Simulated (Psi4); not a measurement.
Input for Psi4:
```
memory 2 GB

molecule {
1 1
S     0.10558214   -0.00190789    0.04613646
H    -0.31822157    0.99705449   -0.76565970
H    -0.35082551   -0.98045104   -0.77282250
H    -1.02026722    0.01392277    0.80029891
}

set {
  basis 6-311g**
  cc_type df
  mp2_type df
  scf_type df
}

energy('ccsd(t)')
print_variables()
```

Task: What nuclear repulsion energy does CCSD(T)/6-311G** (Psi4) give?

Result: 19.5458 Eh

Task: Estimate the coupled-cluster correlation energy (without the perturbative part) that CCSD(T)/6-311G** returns for this input.

Result: -0.2939 Eh

Task: What is the computed MP2 correlation energy (CCSD(T)/6-311G**)?

Result: -0.2699 Eh
